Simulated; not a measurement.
The numbers below are computed, except where a source is named.
Mn3+, configuration [Ar] 3d4 (the NIST ground configuration). Code: a radial shooting solver on a logarithmic mesh with Libxc functionals. Model: Dirac Kohn-Sham, exchange-only LDA, spin-unpolarised, spherical densities, finite nucleus; open shells are shared between the two j in proportion to 2j + 1; Fermi nuclear charge, rms radius 3.7057 fm.

Normalised radial functions P(r) = r R(r) (large component), r in bohr:

| r | 3s1/2 | 3d3/2 |
|---|---|---|
| 0.003256 | 0.0891 | 0.0000 |
| 0.00414 | 0.1102 | 0.0000 |
| 0.005263 | 0.1356 | 0.0000 |
| 0.00669 | 0.1653 | 0.0000 |
| 0.008505 | 0.1995 | 0.0001 |
| 0.01081 | 0.2374 | 0.0002 |
| 0.01374 | 0.2773 | 0.0003 |
| 0.01747 | 0.3160 | 0.0007 |
| 0.02221 | 0.3483 | 0.0013 |
| 0.02824 | 0.3660 | 0.0026 |
| 0.0359 | 0.3584 | 0.0049 |
| 0.04563 | 0.3125 | 0.0093 |
| 0.05801 | 0.2158 | 0.0173 |
| 0.07375 | 0.0612 | 0.0315 |
| 0.0945 | -0.1526 | 0.0570 |
| 0.1201 | -0.3816 | 0.0978 |
| 0.1527 | -0.5736 | 0.1615 |
| 0.1942 | -0.6478 | 0.2547 |
| 0.2468 | -0.5267 | 0.3811 |
| 0.3138 | -0.1804 | 0.5362 |
| 0.3989 | 0.3294 | 0.7029 |
| 0.5071 | 0.8431 | 0.8506 |
| 0.6446 | 1.1663 | 0.9416 |
| 0.8195 | 1.1824 | 0.9463 |
| 1.042 | 0.9321 | 0.8598 |
| 1.324 | 0.5748 | 0.7022 |
| 1.684 | 0.2713 | 0.5072 |
| 2.14 | 0.0935 | 0.3144 |
| 2.721 | 0.0220 | 0.1600 |
| 3.459 | 0.0032 | 0.0630 |

3s1/2: eigenvalue -119.59 eV, 2 radial nodes at r = 0.0796, 0.344 bohr, <r> = 0.846 bohr, 90 % of the charge inside 1.27 bohr. 3d3/2: eigenvalue -39.887 eV, 0 radial nodes, <r> = 1.05 bohr, 90 % of the charge inside 1.76 bohr.

Timing: the calculation behind this needed 0.07 s on one thread (processor not recorded).
